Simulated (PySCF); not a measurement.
A series of related molecules.

All values: PBE0/pcSseg-1 (PySCF) at GFN2-xTB geometries, gas phase, one conformer each.

**Question.** Rank by the lowest IAO charge on any atom, lowest value first.
A. `CCC[Si@@H](Cl)C(C)C`
B. `C#C[C@@H](CC)[Si@@H](Cl)C(=C)C`
C. `C=C(C)[Si@@H](Cl)[SiH2]CC`
D. `C=C(C)[Si@H](Cl)/C=C\C`

**Answer.** A (-0.542 e), C (-0.513 e), D (-0.464 e), B (-0.419 e).

**Question.** Rank by dipole moment, lowest first.
A. `[CH2:1]=[C:2]([SiH3:3])[Si@@H:4]([Cl:5])[CH2:6][CH2:7][CH3:8]` with C1–C2–Si4–Cl5 7°, C2–Si4–C6–C7 -178°, Si4–C6–C7–C8 180°
B. `[CH2:1]=[C:2]([CH3:3])[Si@H:4]([Cl:5])[CH2:6][CH2:7][CH2:8][Cl:9]` with C1–C2–Si4–Cl5 120°, C2–Si4–C6–C7 178°, Si4–C6–C7–C8 178°, C6–C7–C8–Cl9 -66°
C. `[CH3:1][CH2:2][CH2:3][Si@@H:4]([Cl:5])[CH:6]([CH3:7])[CH3:8]` with C1–C2–C3–Si4 180°, C2–C3–Si4–Cl5 52°, C3–Si4–C6–C7 -172°
D. `[CH2:1]=[C:2]([CH3:3])[CH2:4][Si@@H:5]([Cl:6])[CH2:7][CH2:8][CH3:9]` with C1–C2–C4–Si5 101°, C2–C4–Si5–Cl6 -176°, C4–Si5–C7–C8 -178°, Si5–C7–C8–C9 177°
E. `[CH2:1]=[CH:2][Si@@H:3]([Cl:4])[CH2:5][CH2:6][CH3:7]` with C1–C2–Si3–Cl4 134°, C2–Si3–C5–C6 61°, Si3–C5–C6–C7 -178°
F. `[CH2:1]=[C:2]([CH3:3])[Si@H:4]([Cl:5])/[CH:6]=[CH:7]\[CH3:8]` with C1–C2–Si4–Cl5 118°, C2–Si4–C6–C7 -68°

**Answer.** B (0.85 D), A (1.33 D), D (1.69 D), C (1.90 D), E (2.23 D), F (2.61 D).

**Question.** Rank by the highest IAO charge on any atom, highest value first.
A. `C=C(OC)[Si@H](Cl)CCC`
B. `C=C(C)[Si@@H](Cl)[SiH2]CC`
C. `C=C(C)[Si@H](Cl)/C=C\C`

**Answer.** A (+0.927 e), C (+0.908 e), B (+0.641 e).

All values together:

```json
{"SMILES": "C=C(C)[Si@@H](Cl)CCC", "change": "parent", "formula": "C6H13ClSi", "μ (D)": "2.08", "HOMO (eV)": "-7.72", "LUMO (eV)": "-0.32", "lowest IAO charge (e)": "-0.545 (C)", "highest IAO charge (e)": "+0.923 (Si)", "lowest Hirshfeld charge (e)": "-0.161 (C)", "highest Hirshfeld charge (e)": "+0.363 (Si)"}
{"SMILES": "C=C(C)[Si@H](Cl)/C=C\\C", "change": "C-C bond made double", "formula": "C6H11ClSi", "μ (D)": "2.61", "HOMO (eV)": "-7.69", "LUMO (eV)": "-0.44", "lowest IAO charge (e)": "-0.464 (C)", "highest IAO charge (e)": "+0.908 (Si)", "lowest Hirshfeld charge (e)": "-0.156 (C)", "highest Hirshfeld charge (e)": "+0.352 (Si)"}
{"SMILES": "C=C(C)C[Si@@H](Cl)CCC", "change": "CH2 inserted into a C-Si bond", "formula": "C7H15ClSi", "μ (D)": "1.69", "HOMO (eV)": "-7.02", "LUMO (eV)": "0.21", "lowest IAO charge (e)": "-0.547 (C)", "highest IAO charge (e)": "+0.937 (Si)", "lowest Hirshfeld charge (e)": "-0.161 (C)", "highest Hirshfeld charge (e)": "+0.372 (Si)"}
{"SMILES": "C=C[Si@@H](Cl)CCC", "change": "terminal C group replaced by H", "formula": "C5H11ClSi", "μ (D)": "2.23", "HOMO (eV)": "-8.05", "LUMO (eV)": "-0.57", "lowest IAO charge (e)": "-0.545 (C)", "highest IAO charge (e)": "+0.937 (Si)", "lowest Hirshfeld charge (e)": "-0.161 (C)", "highest Hirshfeld charge (e)": "+0.367 (Si)"}
{"SMILES": "C=C(C)[Si@H](Cl)CC", "change": "terminal C group replaced by H", "formula": "C5H11ClSi", "μ (D)": "2.00", "HOMO (eV)": "-7.74", "LUMO (eV)": "-0.34", "lowest IAO charge (e)": "-0.544 (C)", "highest IAO charge (e)": "+0.922 (Si)", "lowest Hirshfeld charge (e)": "-0.160 (C)", "highest Hirshfeld charge (e)": "+0.364 (Si)"}
{"SMILES": "C=C([SiH3])[Si@@H](Cl)CCC", "change": "C replaced by Si", "formula": "C5H13ClSi2", "μ (D)": "1.33", "HOMO (eV)": "-7.98", "LUMO (eV)": "-0.77", "lowest IAO charge (e)": "-0.543 (C)", "highest IAO charge (e)": "+0.926 (Si)", "lowest Hirshfeld charge (e)": "-0.182 (C)", "highest Hirshfeld charge (e)": "+0.356 (Si)"}
{"SMILES": "C=C(C)[Si@@H](Cl)[SiH2]CC", "change": "C replaced by Si", "formula": "C5H13ClSi2", "μ (D)": "1.56", "HOMO (eV)": "-7.48", "LUMO (eV)": "-0.42", "lowest IAO charge (e)": "-0.513 (C)", "highest IAO charge (e)": "+0.641 (Si)", "lowest Hirshfeld charge (e)": "-0.152 (C)", "highest Hirshfeld charge (e)": "+0.271 (Si)"}
{"SMILES": "C=C(OC)[Si@H](Cl)CCC", "change": "O inserted into a C-C bond", "formula": "C6H13ClOSi", "μ (D)": "2.33", "HOMO (eV)": "-6.91", "LUMO (eV)": "0.20", "lowest IAO charge (e)": "-0.544 (C)", "highest IAO charge (e)": "+0.927 (Si)", "lowest Hirshfeld charge (e)": "-0.158 (C)", "highest Hirshfeld charge (e)": "+0.362 (Si)"}
{"SMILES": "CCC[Si@@H](Cl)C(C)C", "change": "H2 added to a C-C multiple bond", "formula": "C6H15ClSi", "μ (D)": "1.90", "HOMO (eV)": "-7.88", "LUMO (eV)": "0.96", "lowest IAO charge (e)": "-0.542 (C)", "highest IAO charge (e)": "+0.921 (Si)", "lowest Hirshfeld charge (e)": "-0.160 (C)", "highest Hirshfeld charge (e)": "+0.368 (Si)"}
{"SMILES": "C=C1CCCC[Si@@H]1Cl", "change": "ring closed by a new C-C bond", "formula": "C6H11ClSi", "μ (D)": "2.19", "HOMO (eV)": "-7.51", "LUMO (eV)": "-0.28", "lowest IAO charge (e)": "-0.551 (C)", "highest IAO charge (e)": "+0.920 (Si)", "lowest Hirshfeld charge (e)": "-0.163 (C)", "highest Hirshfeld charge (e)": "+0.356 (Si)"}
{"SMILES": "C#C[C@@H](CC)[Si@@H](Cl)C(=C)C", "change": "H on C replaced by ethynyl", "formula": "C8H13ClSi", "μ (D)": "1.56", "HOMO (eV)": "-7.36", "LUMO (eV)": "-0.32", "lowest IAO charge (e)": "-0.419 (C)", "highest IAO charge (e)": "+0.930 (Si)", "lowest Hirshfeld charge (e)": "-0.120 (C)", "highest Hirshfeld charge (e)": "+0.369 (Si)"}
{"SMILES": "C=C(C)[Si@H](Cl)CCCCl", "change": "H on C replaced by Cl", "formula": "C6H12Cl2Si", "μ (D)": "0.85", "HOMO (eV)": "-7.82", "LUMO (eV)": "-0.46", "lowest IAO charge (e)": "-0.548 (C)", "highest IAO charge (e)": "+0.924 (Si)", "lowest Hirshfeld charge (e)": "-0.165 (C)", "highest Hirshfeld charge (e)": "+0.365 (Si)"}
```

Conformers: `[CH2:1]=[C:2]([CH3:3])[Si@@H:4]([Cl:5])[CH2:6][CH2:7][CH3:8]` with C1–C2–Si4–Cl5 123°, C2–Si4–C6–C7 56°, Si4–C6–C7–C8 -178°; `[CH2:1]=[C:2]([CH3:3])[Si@H:4]([Cl:5])/[CH:6]=[CH:7]\[CH3:8]` with C1–C2–Si4–Cl5 118°, C2–Si4–C6–C7 -68°; `[CH2:1]=[C:2]([CH3:3])[CH2:4][Si@@H:5]([Cl:6])[CH2:7][CH2:8][CH3:9]` with C1–C2–C4–Si5 101°, C2–C4–Si5–Cl6 -176°, C4–Si5–C7–C8 -178°, Si5–C7–C8–C9 177°; `[CH2:1]=[CH:2][Si@@H:3]([Cl:4])[CH2:5][CH2:6][CH3:7]` with C1–C2–Si3–Cl4 134°, C2–Si3–C5–C6 61°, Si3–C5–C6–C7 -178°; `[CH2:1]=[C:2]([CH3:3])[Si@H:4]([Cl:5])[CH2:6][CH3:7]` with C1–C2–Si4–Cl5 -128°, C2–Si4–C6–C7 -55°; `[CH2:1]=[C:2]([SiH3:3])[Si@@H:4]([Cl:5])[CH2:6][CH2:7][CH3:8]` with C1–C2–Si4–Cl5 7°, C2–Si4–C6–C7 -178°, Si4–C6–C7–C8 180°; `[CH2:1]=[C:2]([CH3:3])[Si@@H:4]([Cl:5])[SiH2:6][CH2:7][CH3:8]` with C1–C2–Si4–Cl5 -10°, C2–Si4–Si6–C7 -151°, Si4–Si6–C7–C8 -179°; `[CH2:1]=[C:2]([O:3][CH3:4])[Si@H:5]([Cl:6])[CH2:7][CH2:8][CH3:9]` with C1–C2–O3–C4 0°, C1–C2–Si5–Cl6 -6°, C2–Si5–C7–C8 -161°, Si5–C7–C8–C9 -63°; `[CH3:1][CH2:2][CH2:3][Si@@H:4]([Cl:5])[CH:6]([CH3:7])[CH3:8]` with C1–C2–C3–Si4 180°, C2–C3–Si4–Cl5 52°, C3–Si4–C6–C7 -172°; `[CH2:1]=[C:2]1[CH2:3][CH2:4][CH2:5][CH2:6][Si@@H:7]1[Cl:8]` with C1–C2–C3–C4 -125°, C2–C3–C4–C5 -68°, C3–C4–C5–C6 71°, C4–C5–C6–Si7 -57°; `[CH:1]#[C:2][C@@H:3]([CH2:4][CH3:5])[Si@@H:6]([Cl:7])[C:8](=[CH2:9])[CH3:10]` with C2–C3–C4–C5 -65°, C2–C3–Si6–Cl7 171°, C3–Si6–C8–C9 -110°; `[CH2:1]=[C:2]([CH3:3])[Si@H:4]([Cl:5])[CH2:6][CH2:7][CH2:8][Cl:9]` with C1–C2–Si4–Cl5 120°, C2–Si4–C6–C7 178°, Si4–C6–C7–C8 178°, C6–C7–C8–Cl9 -66°.

**Question.** Give the shifts from the parent, `C=C(C)[Si@@H](Cl)CCC`.

**Answer.** 
```csv
SMILES,change in μ (D),change in HOMO (eV),change in LUMO (eV)
C=C(C)[Si@H](Cl)/C=C\C,+0.53,+0.03,-0.12
C=C(C)C[Si@@H](Cl)CCC,-0.39,+0.70,+0.53
C=C[Si@@H](Cl)CCC,+0.15,-0.33,-0.25
C=C(C)[Si@H](Cl)CC,-0.08,-0.02,-0.02
C=C([SiH3])[Si@@H](Cl)CCC,-0.75,-0.26,-0.45
C=C(C)[Si@@H](Cl)[SiH2]CC,-0.52,+0.24,-0.10
C=C(OC)[Si@H](Cl)CCC,+0.25,+0.81,+0.52
CCC[Si@@H](Cl)C(C)C,-0.18,-0.16,+1.28
C=C1CCCC[Si@@H]1Cl,+0.11,+0.21,+0.04
C#C[C@@H](CC)[Si@@H](Cl)C(=C)C,-0.52,+0.36,0.00
C=C(C)[Si@H](Cl)CCCCl,-1.23,-0.10,-0.14
```

Timing: 12 timed runs behind this (PBE0/pcSseg-1 NMR shielding; inputs of 18 to 24 atoms) took 41 s to 3.2 min of wall time each (median 84 s), on one thread of various AMD EPYC, Arm Neoverse and Intel Xeon processors. The hosts were shared with other jobs, which can slow a run.
